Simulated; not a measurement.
Species: the astatine ion At4+. Configuration: [Hg] 6p1.

All-electron calculation, scalar-relativistic Kohn-Sham, SCAN, spin-polarised, spherical densities, finite nucleus; open shells are filled with parallel spins first (spin-orbit coupling, left out, can overturn this in heavy ions); meta-GGA in the generalised Kohn-Sham scheme; Fermi nuclear charge, rms radius 5.5391 fm. Program: a radial shooting solver on a logarithmic mesh with Libxc functionals.

Energy parts (eV):
| part | energy |
|---|---|
| total | -622051.91 |
| kinetic | 710222.05 |
| electron-nucleus | -1554840.23 |
| Hartree | 233759.72 |
| exchange-correlation | -11193.44 |

Orbitals (lengths in bohr, moments of r in powers of bohr; r(max) is where P^2 peaks; r(90%) holds 90 % of the orbital's charge):
orbital	occ.	eigenvalue (eV)	r(max)	<r>	<r^4>	r(90%)
1s up	1	-96010.94	0.009300	0.01529	2.956e-07	0.0281
1s down	1	-96010.91	0.009300	0.01529	2.956e-07	0.0281
2s up	1	-17473.33	0.05428	0.06428	0.00004195	0.100
2s down	1	-17473.32	0.05428	0.06428	0.00004195	0.100
2p up	3	-14867.87	0.04555	0.05882	0.00003572	0.0961
2p down	3	-14867.84	0.04555	0.05882	0.00003572	0.0961
3s up	1	-4309.829	0.1531	0.1658	0.001492	0.243
3s down	1	-4309.810	0.1531	0.1658	0.001492	0.243
3p up	3	-3566.880	0.1540	0.1684	0.001698	0.252
3p down	3	-3566.857	0.1540	0.1684	0.001698	0.252
3d up	5	-2840.926	0.1258	0.1529	0.001309	0.237
3d down	5	-2840.901	0.1258	0.1529	0.001309	0.237
4s up	1	-1054.886	0.3434	0.3631	0.03172	0.519
4s down	1	-1054.861	0.3435	0.3631	0.03172	0.519
4p up	3	-810.5161	0.3633	0.3880	0.04289	0.561
4p down	3	-810.4940	0.3633	0.3880	0.04289	0.561
4d up	5	-536.9979	0.3683	0.4062	0.05650	0.603
4d down	5	-536.9642	0.3683	0.4062	0.05649	0.603
4f up	7	-238.9606	0.3280	0.4177	0.08094	0.657
4f down	7	-238.9080	0.3280	0.4177	0.08093	0.657
5s down	1	-231.8940	0.7363	0.7905	0.6935	1.12
5s up	1	-231.8853	0.7363	0.7898	0.6912	1.12
5p down	3	-161.5667	0.8206	0.8937	1.173	1.28
5p up	3	-161.5015	0.8200	0.8934	1.174	1.28
5d up	5	-82.2283	0.9590	1.109	3.122	1.64
5d down	5	-82.0870	0.9591	1.105	3.068	1.63
6s up	1	-58.5233	1.662	1.821	19.24	2.58
6s down	1	-57.7024	1.660	1.809	18.64	2.56
6p up	1	-42.6840	1.985	2.169	38.83	3.08

The highest occupied level is 6p up at -42.684 eV. The electron density at the nucleus is 3.806e+06 e/bohr^3 (large components only). The density falls to 0.001 e/bohr^3 at r = 3.47 bohr.

Empty levels of this run are not shown, since the potential may be unsettled where no density lies.

Timing: the calculation behind this took 0.33 s on one thread (processor not recorded).
